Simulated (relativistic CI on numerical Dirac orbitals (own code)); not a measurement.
What each ingredient does to the levels of Mt VI

Base calculation: Dirac-Coulomb-Breit CI, orbitals from a KLI potential per configuration, a model potential for QED, valence Slater integrals scaled by 0.85, P86 correlation energy added to each configuration.

Configuration list (outside the closed core [Xe] 4f14 5d10 5f14): 6s2 6p6 6d4, 6s2 6p6 6d3 7s, 6s2 6p6 6d3 7p, 6s2 6p6 6d3 6f, 6s2 6p6 6d2 7s 7p, 6s2 6p6 6d3 6g, 6s2 6p6 6d3 8s, 6s2 6p6 6d3 7d, 6s2 6p5 6d5, 6s2 6p6 6d3 8p, 6s2 6p6 6d2 6f 7s, 6s2 6p6 6d3 7f, 6s2 6p6 6d3 9s, 6s2 6p6 6d3 8d, 6s2 6p6 6d3 5g, 6s2 6p6 6d3 9p, 6s2 6p6 6d2 5g 6f, 6s2 6p6 6d2 6f 6g, 6s2 6p5 6d4 7s, 6s 6p6 6d5, 6s2 6p6 6d2 5g 7p, 6s2 6p6 6d2 6g 7p, 6s2 6p6 6d2 7s2, 6s2 6p6 6d 7s2 7p, 6s2 6p6 6d 6f 7s2, 6s2 6p6 6d 6g 7s2, 6s2 6p6 6d 7s2 8s, 6s2 6p6 6d 7s2 7d, 6s2 6p6 6d2 6f2, 6s2 6p6 6d 6f2 7s, 6s2 6p6 6d 6f2 7p, 6s2 6p6 6d 6f3, 6s2 6p6 6d 6f2 6g, 6s2 6p6 6d 6f2 8s, 6s2 6p6 6d 6f2 7d, 6s2 6p6 6d2 7p2, 6s2 6p6 6d 7s 7p2, 6s2 6p6 6d 7p3, 6s2 6p6 6d 6f 7p2, 6s2 6p6 6d 6g 7p2, 6s2 6p6 6d 7p2 8s, 6s2 6p6 6d 7p2 7d. Double excitations out of closed p, d and f shells are left out; levels of such configurations are missing from the list, as are those of other unlisted configurations, and high levels can miss mixing partners. These lack a partner that the ground configuration has and come out too high: 6s2 6p6 6d3 8p, 6s2 6p6 6d3 7f, 6s2 6p6 6d3 9s, 6s2 6p6 6d3 8d, 6s2 6p6 6d3 5g.

Variants: (1) valence Slater integrals scaled by 0.75; (2) self-excluded LDA correlation estimate; (3) QED terms removed; (4) one mean potential for all configurations. Shifts of the energy above 6s2 6p6 6d4 3P_0, in cm⁻¹, for the lowest level and the first level of each name with at least 55 % of one term (blank where a level changes its place among those of its configuration and J or its character, or is not in the variant):

| Level | Base | Δ(1) | Δ(2) | Δ(3) | Δ(4) |
| --- | --- | --- | --- | --- | --- |
| 6s2 6p6 6d4 3P_0 | 0.0 | 0.0 | 0.0 | 0.0 | 0.0 |
| 6s2 6p6 6d4 5D_1 | 14510.8 | +545.3 | +0.6 | -38.2 | -151.6 |
| 6s2 6p6 6d4 5D_2 | 22496.7 | +173.7 | +0.9 | -48.4 | -193.8 |
| 6s2 6p6 6d4 5D_0 | 35947.4 | +373.1 | -2.7 | -88.5 | -280.8 |
| 6s2 6p6 6d4 3H_5 | 44972.4 | -792.0 | +1.7 | -73.3 | -361.2 |
| 6s2 6p6 6d4 3H_6 | 48031.5 | -1122.8 | +2.3 | -71.7 | -389.7 |
| 6s2 6p6 6d4 3G_4 | 49970.0 | -1155.8 | -4.0 | -90.0 | -339.3 |
| 6s2 6p6 6d3 7s 5F_1 | 51413.3 | +142.9 | -242.2 | -646.2 | -141.3 |
| 6s2 6p6 6d4 3D_1 | 65267.9 | -855.8 | -20.7 | -168.7 | -369.2 |
| 6s2 6p6 6d4 3G_5 | 65705.7 | -620.5 | -33.6 | -203.0 | -443.5 |
| 6s2 6p6 6d3 7s 5F_3 | 66986.9 | +405.9 | -260.0 | -727.0 | -134.0 |
| 6s2 6p6 6d4 1I_6 | 69059.5 | -1252.0 | +1.2 | -116.5 | -525.8 |
| 6s2 6p6 6d3 7s 5F_4 | 74541.4 | -154.9 | -249.0 | -704.7 | -136.1 |
| 6s2 6p6 6d3 7s 5P_3 | 88743.5 | -1161.3 | -242.0 | -698.3 | -64.4 |

At this charge configurations can still be misplaced by up to about 7 % of their energy. Levels and lines within the n = 5 or 6 shells can be off by up to 10 % or somewhat more, and those that change n by about 2 %, since core polarisation is missing.

Ionisation energy from the two ground configurations alone: base 66.78 eV; valence Slater integrals scaled by 0.75 66.74 eV; self-excluded LDA correlation estimate 67.05 eV; QED terms removed 66.76 eV.

LS names give the leading component of a level, which can be under half, so a name can repeat, a term be missing and a line seem to break the LS rules.

Timing: 5 timed runs behind this took 14 to 20 s of wall time each (median 20 s), on one thread of Arm Neoverse V1. The hosts were shared with other jobs.
